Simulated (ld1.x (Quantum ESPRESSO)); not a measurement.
## vanadium: TM pseudisation with PBE, scalar-relativistic reference atom.

vanadium, norm-conserving Troullier–Martins (Kleinman–Bylander form), made with ld1.x (Quantum ESPRESSO) 7.5 (PBE, scalar-relativistic). Core [Ar], reference 3d3 4s2 4p0. Waves: 4s (bound): rc 3.00 bohr; 4p (bound, empty): rc 2.75 bohr; 3d (bound): rc 1.85 bohr. Local part: all-electron potential smoothed inside 2.90 bohr (lloc = -2). Core correction: Bessel-smoothed model core inside 0.85 bohr.

Calculated quality:

- Cutoffs needed: 70 Ry and 80 Ry (the cutoffs (Ry, on a coarse ladder) from which the occupation-weighted sum of valence levels, in a spherical-Bessel basis at the reference potential, stays within 10 and 1 mRy of its value at 400 Ry)
- Ghost test: no extra level below or beside the all-electron valence levels (s, p, d, f tested) (spherical-Bessel basis up to 400 Ry, 20 bohr box)
- Largest excitation error: -482 meV (all-electron minus pseudo) for 3d2 4s0 4p0, out of 7 test configurations

Generation and tests took about 2.5 s on one core of a shared server CPU.
